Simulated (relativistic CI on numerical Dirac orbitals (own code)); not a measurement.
Forbidden lines of Ac XII

These numbers are calculated, not measured: Dirac-Coulomb-Breit CI, orbitals from a KLI potential per configuration, QED by a radiative potential, unscaled Slater integrals (own radial code, finite nucleus).

Configurations in the expansion (outside the closed core [Kr] 4d10 4f14 5s2): 5p6 5d10, 5p6 5d9 6s, 5p6 5d9 5f, 5p6 5d9 6p, 5p6 5d9 5g, 5p5 5d10 5f, 5p6 5d9 6d, 5p6 5d9 7s, 5p6 5d9 7p, 5p6 5d9 6f. Double excitations out of closed p, d and f shells are left out; levels of such configurations are missing from the list, as are those of other unlisted configurations, and high levels can miss mixing partners.

| λ vac (Å) | Lower | Upper | Type | A (s⁻¹) | gf | Branching (%) |
| --- | --- | --- | --- | --- | --- | --- |
| 202.31 | 5p6 5d10 1S_0 [1] | 5p6 5d9 6s 1D_2 [5] | E2 | 5.78e+05 | 1.77e-05 | 99.6 |
| 225.42 | 5p6 5d10 1S_0 [1] | 5p6 5d9 6s 3D_2 [3] | E2 | 3.72e+05 | 1.42e-05 | 100.0 |
| 356.62 | 5p6 5d9 6s 3D_3 [2] | 5p6 5d9 5f 3H°_6 [17] | E3 | 5.63e-01 | 1.40e-10 | n/a |
| 559.32 | 5p6 5d9 6p 3F°_3 [7] | 5p6 5d9 5f 1H°_5 [33] | E2 | 1.61e+02 | 8.33e-08 | 6.1 |
| 581.02 | 5p6 5d9 6p 3P°_2 [6] | 5p6 5d9 5f 3H°_4 [31] | E2 | 9.84e+01 | 4.48e-08 | 2.5 |
| 593.45 | 5p6 5d9 6p 3F°_3 [7] | 5p6 5d9 5f 3H°_4 [31] | E2 | 2.27e+02 | 1.08e-07 | 5.8 |
| 835.87 | 5p6 5d9 6p 3F°_2 [8] | 5p6 5d9 5f 3H°_4 [31] | E2 | 1.65e+03 | 1.55e-06 | 41.7 |
| 845.70 | 5p6 5d9 6p 3F°_3 [7] | 5p6 5d9 5f 3H°_5 [18] | E2 | 1.79e+03 | 2.11e-06 | 99.9 |
| 1633.4 | 5p6 5d9 5f 3H°_6 [17] | 5p6 5d9 5f 1H°_5 [33] | M1 | 2.07e+03 | 9.12e-06 | 78.4 |
| 1833.5 | 5p6 5d9 6p 3F°_4 [10] | 5p6 5d9 5f 3G°_5 [24] | M1 | 1.38e+00 | 7.66e-09 | 3.1 |
| 1833.5 | 5p6 5d9 6p 3F°_4 [10] | 5p6 5d9 5f 3G°_5 [24] | E2 | 1.30e+01 | 7.19e-08 | 28.7 |
| 1989.6 | 5p6 5d9 5f 3H°_5 [18] | 5p6 5d9 5f 3H°_4 [31] | M1 | 1.58e+03 | 8.42e-06 | 40.0 |
| 2194.4 | 5p6 5d9 6s 3D_2 [3] | 5p6 5d9 6s 3D_1 [4] | M1 | 1.95e+03 | 4.23e-06 | 99.9 |
| 2235.0 | 5p6 5d9 5f 3F°_4 [23] | 5p6 5d9 5f 1H°_5 [33] | M1 | 6.05e+01 | 4.98e-07 | 2.3 |
| 2512.7 | 5p6 5d9 5f 3G°_5 [24] | 5p6 5d9 5f 1H°_5 [33] | M1 | 3.07e+02 | 3.20e-06 | 11.6 |
| 2636.6 | 5p6 5d9 5f 3G°_4 [22] | 5p6 5d9 5f 3H°_4 [31] | M1 | 1.86e+02 | 1.74e-06 | 4.7 |
| 2901.6 | 5p6 5d9 5f 3F°_4 [23] | 5p6 5d9 5f 3H°_4 [31] | M1 | 8.18e+01 | 9.29e-07 | 2.1 |
| 4667.6 | 5p6 5d9 5f 3H°_6 [17] | 5p6 5d9 5f 3G°_5 [24] | M1 | 7.78e+00 | 2.79e-07 | 17.2 |
| 4820.8 | 5p6 5d9 5f 3H°_5 [18] | 5p6 5d9 5f 3G°_5 [24] | M1 | 7.00e+00 | 2.68e-07 | 15.5 |
| 11890.2 | 5p6 5d9 5f 3G°_4 [22] | 5p6 5d9 5f 3G°_5 [24] | M1 | 5.17e+00 | 1.21e-06 | 11.4 |

Terms are leading LS components. Brackets give the number of a level in order of energy, since labels repeat. The list gives strong lines, with weight on those to low levels, among the lowest 122 of 123 levels, so that lines to higher ones, which can be the strongest, are missing. Levels whose partners in the same complex of configurations lie outside the list can be far off, and so can their lines. Rates are taken at the computed energies, electric ones in the length gauge.

At this charge transitions that keep the count of f electrons are usually good to a few per cent. Levels and lines within the n = 5 or 6 shells can be off by up to 10 % or somewhat more, and those that change n by about 2 %, since core polarisation is missing. Levels that differ in their count of f electrons can be misplaced by several ten thousand cm⁻¹, since the correlation energy of f electrons is missing or only estimated; rates across such gaps can be off by orders of magnitude.

LS names give the leading component of a level, which can be under half, so a name can repeat, a term be missing and a line seem to break the LS rules.

Run time: the calculation behind this took 0.97 s (wall time) on one thread of Arm Neoverse V2. The host was shared with other jobs, which can slow a run.
